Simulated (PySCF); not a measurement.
PySCF input (M06-L/def2-TZVPD):

```python
from pyscf import gto, scf, dft

mol = gto.M(
    atom='''
    In    0.00000000    0.00000000    0.00000000
    Cl   -0.00000000   -0.00000000   -2.22420788
    Cl    0.00000000    0.00000000    2.22420788
    ''',
    basis='def2-tzvpd',
    ecp='def2-tzvp',
    charge=1,
    spin=0,
    verbose=4,
)

mf = dft.RKS(mol, xc='m06l').density_fit(auxbasis='def2-universal-jkfit')
mf.grids.level = 4
mf.conv_tol = 1e-9
mf.max_cycle = 100
mf.max_memory = 1500
mf.kernel()
if not mf.converged:
    mf = mf.newton()
    mf.kernel(mf.make_rdm1())
mf.analyze()
```

Part of the output, from the last SCF cycle through the first 107 orbital energies:

```
Extra cycle  E= -1110.48730677845  delta_E= -1.82e-12  |g|= 1.11e-06  |ddm|= 4.11e-06
converged SCF energy = -1110.48730677845
**** SCF Summaries ****
Total Energy =                       -1110.487306778452194
Nuclear Repulsion Energy =             204.251877560482370
One-electron Energy =                -2000.734872592381407
Two-electron Energy =                  685.995688253446929
Two-electron Coulomb Energy =          759.236207880125903
DFT Exchange-Correlation Energy =      -73.240519626679017
HOMO-LUMO gap [eV] =                     4.059313320259844
**** MO energy ****
MO #1   energy= -101.406955694872  occ= 2
MO #2   energy= -101.406947670106  occ= 2
MO #3   energy= -9.634937116303    occ= 2
MO #4   energy= -9.63493579514217  occ= 2
MO #5   energy= -7.34307837525259  occ= 2
MO #6   energy= -7.34307833566642  occ= 2
MO #7   energy= -7.3342206964052   occ= 2
MO #8   energy= -7.33422069640517  occ= 2
MO #9   energy= -7.33422048017889  occ= 2
MO #10  energy= -7.33422048017884  occ= 2
MO #11  energy= -4.88429612856744  occ= 2
MO #12  energy= -3.30404269052724  occ= 2
MO #13  energy= -3.30404269052709  occ= 2
MO #14  energy= -3.29310971878632  occ= 2
MO #15  energy= -1.06595315818718  occ= 2
MO #16  energy= -1.01098223539693  occ= 2
MO #17  energy= -1.01097870790176  occ= 2
MO #18  energy= -1.00569323799171  occ= 2
MO #19  energy= -1.00569323799161  occ= 2
MO #20  energy= -1.00248260857842  occ= 2
MO #21  energy= -0.950994750252186 occ= 2
MO #22  energy= -0.635032145557923 occ= 2
MO #23  energy= -0.582345511279209 occ= 2
MO #24  energy= -0.528531054781201 occ= 2
MO #25  energy= -0.528531054781082 occ= 2
MO #26  energy= -0.513581437658616 occ= 2
MO #27  energy= -0.513581437658571 occ= 2
MO #28  energy= -0.364404423401514 occ= 0
MO #29  energy= -0.281158360316806 occ= 0
MO #30  energy= -0.281158360316736 occ= 0
MO #31  energy= -0.129929838587049 occ= 0
MO #32  energy= -0.117953076191169 occ= 0
MO #33  energy= -0.093225131869597 occ= 0
MO #34  energy= -0.0932235842676003 occ= 0
MO #35  energy= -0.0863894693105317 occ= 0
MO #36  energy= -0.0863894693104823 occ= 0
MO #37  energy= -0.0692154654008584 occ= 0
MO #38  energy= -0.0579330661130562 occ= 0
MO #39  energy= -0.0579330661129418 occ= 0
MO #40  energy= -0.0462418083840365 occ= 0
MO #41  energy= -0.0359357805682234 occ= 0
MO #42  energy= -0.027584770222523 occ= 0
MO #43  energy= -0.0275847702224539 occ= 0
MO #44  energy= -0.0130218056838415 occ= 0
MO #45  energy= -0.0130218056837215 occ= 0
MO #46  energy= -0.00188243304886704 occ= 0
MO #47  energy= -0.00140608493880025 occ= 0
MO #48  energy= -0.00139524712542739 occ= 0
MO #49  energy= 0.0285967405661888 occ= 0
MO #50  energy= 0.0286040012956934 occ= 0
MO #51  energy= 0.056995893305408  occ= 0
MO #52  energy= 0.0569958933054381 occ= 0
MO #53  energy= 0.0623611647253358 occ= 0
MO #54  energy= 0.068412940675321  occ= 0
MO #55  energy= 0.093508778701993  occ= 0
MO #56  energy= 0.0970652614350164 occ= 0
MO #57  energy= 0.0970652614350592 occ= 0
MO #58  energy= 0.0979781346895575 occ= 0
MO #59  energy= 0.0979837745955519 occ= 0
MO #60  energy= 0.120935172789835  occ= 0
MO #61  energy= 0.194582608354448  occ= 0
MO #62  energy= 0.197192964477144  occ= 0
MO #63  energy= 0.197192964477158  occ= 0
MO #64  energy= 0.292856678043017  occ= 0
MO #65  energy= 0.292856678043168  occ= 0
MO #66  energy= 0.318758702677233  occ= 0
MO #67  energy= 0.331343652153524  occ= 0
MO #68  energy= 0.356196906599487  occ= 0
MO #69  energy= 0.356196906599675  occ= 0
MO #70  energy= 0.378618036102068  occ= 0
MO #71  energy= 0.378660734916042  occ= 0
MO #72  energy= 0.397771515331789  occ= 0
MO #73  energy= 0.397771515331893  occ= 0
MO #74  energy= 0.422054708969033  occ= 0
MO #75  energy= 0.422054708969106  occ= 0
MO #76  energy= 0.423119356229981  occ= 0
MO #77  energy= 0.423161098276986  occ= 0
MO #78  energy= 0.437015161838672  occ= 0
MO #79  energy= 0.437015161838793  occ= 0
MO #80  energy= 0.448244353085271  occ= 0
MO #81  energy= 0.473344979471982  occ= 0
MO #82  energy= 0.48923877778623   occ= 0
MO #83  energy= 0.489238777786293  occ= 0
MO #84  energy= 0.499706005645677  occ= 0
MO #85  energy= 0.499706991232711  occ= 0
MO #86  energy= 0.55578496164227   occ= 0
MO #87  energy= 0.622944300506076  occ= 0
MO #88  energy= 0.756804999142708  occ= 0
MO #89  energy= 0.756805537375398  occ= 0
MO #90  energy= 0.791545377428719  occ= 0
MO #91  energy= 0.79154537742885   occ= 0
MO #92  energy= 0.83450461670157   occ= 0
MO #93  energy= 0.834504616701638  occ= 0
MO #94  energy= 0.947286088611034  occ= 0
MO #95  energy= 1.00496967005287   occ= 0
MO #96  energy= 1.07219204932839   occ= 0
MO #97  energy= 1.22568426948165   occ= 0
MO #98  energy= 1.74366897251262   occ= 0
MO #99  energy= 1.7437814297262    occ= 0
MO #100 energy= 1.76083506980644   occ= 0
MO #101 energy= 1.76092899301267   occ= 0
MO #102 energy= 1.8142219723422    occ= 0
MO #103 energy= 1.81658997260154   occ= 0
MO #104 energy= 1.81662270600697   occ= 0
MO #105 energy= 1.82167138907781   occ= 0
MO #106 energy= 1.82167138907795   occ= 0
MO #107 energy= 1.82509800031085   occ= 0
```
